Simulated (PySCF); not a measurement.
Molecule: SMILES [SiH3]N([SiH2]O)[SiH3], H₉NOSi₃.

Cartesian coordinates in Å; atom numbers follow the order of the lines, from 1:
```xyz
14

O     1.9828   -0.7469   -1.2161
Si    0.8170   -1.4036   -0.2194
N    -0.3026   -0.1063    0.0720
Si    0.3364    1.5347    0.0027
Si   -2.0117   -0.3453    0.3765
H     2.9000   -0.8735   -0.9597
H     1.4920   -1.8923    1.0249
H     0.1001   -2.5364   -0.8682
H     1.6465    1.6206    0.7148
H     0.5023    2.0384   -1.3912
H    -0.6558    2.4069    0.7053
H    -2.3808    0.0191    1.7787
H    -2.3262   -1.7885    0.1551
H    -2.8358    0.4936   -0.5465
```

Spin–spin couplings on one PBE0-D3(BJ)/def2-SVP geometry, PySCF 2.14.0 with density-fitted response routines, gas phase, non-relativistic, equivalent pairs averaged (spin–dipole term only in couplings to heteroatoms); isotopes ²⁹Si, ¹H, ¹⁷O, ¹⁵N; basis pcJ-1.

**Question.** How do the couplings (Hz) change with the functional? Times are CPU seconds on 1 thread of an Intel Xeon Platinum 8259CL, shared host.

**Answer.** 
| functional | functions | ¹J(Si2,H7) | ¹J(Si4,H9) | ¹J(O1,H6) | ¹J(Si2,N3) | ¹J(N3,Si4) | ¹J(O1,Si2) | ²J(H7,H8) | core-s |
| --- | --- | --- | --- | --- | --- | --- | --- | --- | --- |
| HF | 237 | -279.0 | -262.8 | -116.4 | 30.3 | 24.9 | 5.5 | 30.6 | 52 |
| LDA | 237 | -207.5 | -186.3 | -76.2 | 4.2 | 0.8 | -33.5 | 24.6 | 34 |
| PBE | 237 | -226.7 | -206.3 | -78.0 | 6.4 | 2.6 | -31.9 | 28.2 | 49 |
| KT2 | 237 | -256.4 | -234.5 | -78.6 | 5.5 | 2.6 | -32.4 | 37.7 | 51 |
| PBE0 | 237 | -233.8 | -213.8 | -84.9 | 11.2 | 7.1 | -23.2 | 27.7 | 64 |
| B97-2 | 237 | -243.4 | -224.7 | -84.8 | 15.4 | 11.6 | -19.9 | 26.9 | 63 |
| BHandHLYP | 237 | -262.9 | -241.8 | -99.4 | 17.1 | 12.2 | -15.0 | 33.8 | 70 |
| CAM-B3LYP | 237 | -248.1 | -225.6 | -90.1 | 13.0 | 8.4 | -21.7 | 32.9 | 86 |
